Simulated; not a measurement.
Species: Eu II. Configuration: [Kr] 4d10 4f7 5s2 5p5 6s1 5d1 (not the ground configuration).

All-electron calculation, scalar-relativistic Kohn-Sham, SCAN, spin-polarised, spherical densities, finite nucleus; open shells are filled with parallel spins first (spin-orbit coupling, left out, can overturn this in heavy ions); meta-GGA in the generalised Kohn-Sham scheme; Fermi nuclear charge, rms radius 5.1115 fm. Program: a radial shooting solver on a logarithmic mesh with Libxc functionals.

Energy parts (hartree):
part                       energy
total                 -10844.4418
kinetic                11617.1494
electron-nucleus      -26413.1674
Hartree                 4194.9709
exchange-correlation    -243.3947

Orbitals (lengths in bohr, moments of r in powers of bohr; r(max) is where P^2 peaks; r(90%) holds 90 % of the orbital's charge):
orbital  occ.  eigenvalue (hartree)      <r^4>      <r^2>   r(max)  r(90%)
1s up       1             -1780.280  1.227e-06  0.0006794  0.01420  0.0403
1s down     1             -1780.276  1.227e-06  0.0006794  0.01420  0.0403
2s up       1             -293.3797  0.0001960    0.01067  0.08047   0.147
2s down     1             -293.3737  0.0001960    0.01067  0.08047   0.147
2p up       3             -261.2735  0.0001461   0.008592  0.06514   0.137
2p down     3             -261.2676  0.0001461   0.008591  0.06514   0.137
3s up       1             -65.15799   0.007618    0.07100   0.2285   0.366
3s down     1             -65.05213   0.007580    0.07083   0.2284   0.365
3p up       3             -55.09309   0.008007    0.07126   0.2243   0.371
3p down     3             -54.98328   0.007960    0.07106   0.2241   0.370
3d up       5             -41.64147   0.006466    0.06017   0.1841   0.353
3d down     5             -41.55056   0.006411    0.05994   0.1839   0.352
4s up       1             -13.40992     0.1895     0.3613   0.5279   0.812
4s down     1             -13.15181     0.1904     0.3619   0.5276   0.813
4p up       3             -10.08354     0.2489     0.4081   0.5508   0.871
4p down     3              -9.82350     0.2506     0.4090   0.5505   0.872
4d up       5              -5.44387     0.4014     0.4965   0.5737   0.984
4d down     5              -5.17359     0.4094     0.4991   0.5735   0.986
5s up       1              -2.02655      6.634      2.106    1.221    1.97
5s down     1              -1.88200      7.201      2.200    1.240    2.02
5p up       3              -1.23207      13.55      2.939    1.388    2.36
5p down     2              -1.09841      14.01      3.005    1.410    2.39
4f up       7              -0.49247      3.914      1.143   0.5921    1.60
6s up       1              -0.36776      301.7      14.28    3.178    5.16
5d up       1              -0.33790      107.4      7.689    1.973    3.99

The highest occupied level is 5d up at -9.195 eV. Summed over all electrons, <r^2> = 58.50 bohr^2, which gives a Langevin (diamagnetic) susceptibility term of -46.3 x 10^-6 cm^3/mol. The electron density at the nucleus is 6.055e+05 e/bohr^3 (large components only). The spin density at the nucleus is 42.55 e/bohr^3 (1s -0.11, 2s -1.20, 3s -18.91, 4s 7.01, 5s 18.00, 6s 37.75). The density falls to 0.001 e/bohr^3 at r = 4.57 bohr. Spin moment in Bohr magnetons: 10.

Empty levels of this run are not shown, since the potential may be unsettled where no density lies.

Time and hardware: the calculation behind this needed 0.43 s on one thread (processor not recorded).
